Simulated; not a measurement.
Reaction (cleavage of the Ge–In bond): `[Cl][InH][GeH3]` + `BNC` → `B[N](C)[GeH3]` + `[Cl][InH2]`

Calculated with an electronic-structure code (gas phase, PBE0-D4/def2-TZVP geometries, no zero-point term in ΔE). CCSD(T)/CBS adds triple-zeta CCSD(T) − MP2 to the extrapolated MP2 energy (def2 sets, frozen cores). Functionals use def2-TZVPP. Elements past krypton have def2 core potentials. For Ge, In outer-core shells are correlated without core-valence functions, which leaves a few kJ/mol of doubt a bond. Scalar relativity is left out up to krypton.

`[Cl][InH][GeH3]`:

Z-matrix (Å, degrees):
```
Ge
In 1 2.590
H 1 1.538 2 112.0
H 1 1.537 2 109.3 3 120.6
H 1 1.537 2 109.3 3 -120.6
Cl 2 2.353 1 111.2 3 179.8
H 2 1.715 1 137.2 3 -0.2
```

`BNC`:

```xyz
9

B     0.480   -1.167   -0.626
N     0.516    0.013    0.095
C    -0.603    0.865    0.422
H    -0.573   -1.561   -1.041
H     1.503   -1.760   -0.813
H     1.400    0.348    0.446
H    -1.512    0.430    0.008
H    -0.731    0.962    1.505
H    -0.481    1.869    0.004
```

`B[N](C)[GeH3]`:

Z-matrix (Å, degrees):
```
C
N 1 1.453
H 1 1.091 2 109.7
H 1 1.095 2 111.4 3 -119.9
H 1 1.095 2 111.4 3 119.9
Ge 2 1.861 1 115.4 3 179.9
B 2 1.389 1 122.7 3 -0.1
H 6 1.540 2 108.0 1 -58.7
H 6 1.540 2 108.0 1 58.9
H 6 1.529 2 108.2 1 -179.9
H 7 1.199 2 119.5 1 -180.0
H 7 1.201 2 119.2 1 0.0
```

`[Cl][InH2]`:

Cartesian coordinates in Å:
```
Cl 0.940 1.826 -0.348
In -0.117 -0.228 0.043
H -1.776 -0.192 -0.348
H 0.954 -1.406 0.652
```

CCSD(T)/CBS gives +60.7 kJ/mol.

(1) Another level gave +74.7 kJ/mol. Which?
A. SCS-MP2/def2-TZVPP
B. ωB97M-V/def2-TZVPP
C. PBE/def2-TZVPP
D. CCSD/def2-TZVPP

Largest T1 diagnostic among the species: 0.014.

Answers

(1) C. PBE 74.7, ωB97M-V 59.4, SCS-MP2/def2-TZVPP 50.1, CCSD/def2-TZVPP 54.2 kJ/mol.

Leaving LDA and LC-ωPBE aside and taking each functional with its dispersion term where it has one, the values, not all of them listed here, spread over 20.4 kJ/mol, from B97M-V to PBE-D4. LDA lies −7.4 kJ/mol from PBE without D4. From BLYP to BHLYP (50 % exact exchange), in def2-TZVPP and without D4, ΔE moves by −8.3 kJ/mol.

CCSD(T)/CBS has its own doubt, a few kJ/mol and more with outer-core shells, so smaller differences from it don't rank the levels.

Wall times of runs on species here (4 to 12 atoms): PBE-D4/def2-TZVPP single point (4 runs), 0.7 to 3.6 s each on 2 to 4 threads; PBE0-D4/def2-TZVPP single point (4 runs), 0.8 to 4.4 s each on 2 to 4 threads; PBE0-D4/def2-TZVP relaxation (4 runs), 4 to 93 s each on 2 to 4 threads, plus one NVIDIA H100 GPU for one of the runs; PBE0-D4/def2-TZVP vibrational analysis (4 runs), 5.5 s to 2.5 min each on 2 to 4 threads, plus one NVIDIA H100 GPU for one of the runs. They ran on various AMD EPYC and Arm Neoverse processors. The hosts and some GPUs were shared, and the program was a development build.
